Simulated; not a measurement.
Results of a calculation; reference values are marked as such.
Problem. No I, configuration [Rn] 5f14 7s2. Level of theory: scalar-relativistic Kohn-Sham, LDA (Slater exchange, Perdew-Wang correlation), spin-polarised, spherical densities, finite nucleus; Fermi nuclear charge, rms radius 5.9 fm (estimated from 0.836 A^(1/3) + 0.57 fm); hard spherical wall at 10 bohr (a radial shooting solver on a logarithmic mesh with Libxc functionals). Some entries of the table are withheld. Estimate them.

orbital,occ.,eigenvalue (eV),<1/r> (bohr^-1),<r^2> (bohr^2)
1s,2,-149830.5,149.7,(1)
2s,2,-29192.66,35.36,0.002841
2p,6,(2),27.62,0.002707
3s,2,-7601.600,(3),0.01827
3p,6,-5989.964,10.74,0.02053
3d,10,-4807.708,9.831,0.01727
4s,2,-2043.712,5.649,0.08254
4p,6,-1519.578,4.811,0.09953
4d,10,-1069.338,4.336,0.1074
4f,14,-619.5226,3.996,0.1006
5s,2,-472.1300,2.633,0.3324
5p,6,(4),2.221,0.4329
5d,10,-146.5034,1.867,(5)
6s,2,-63.8790,1.105,1.627
6p,6,-25.8143,0.8264,(6)
5f,14,-5.9085,1.279,1.413
7s,2,-4.2599,0.3376,15.27
7p,0,-0.4765,0.2339,28.31
6d,0,-0.2568,0.3600,15.99
6f,0,4.4440,0.1715,42.42

Solution. 
(1) 1s <r^2> (bohr^2): 0.0001929
(2) 2p eigenvalue (eV): -23251.38
(3) 3s <1/r> (bohr^-1): 12.88
(4) 5p eigenvalue (eV): -302.3233
(5) 5d <r^2> (bohr^2): 0.5823
(6) 6p <r^2> (bohr^2): 2.782

Run time: the run behind this needed 0.36 s on one thread (processor not recorded).
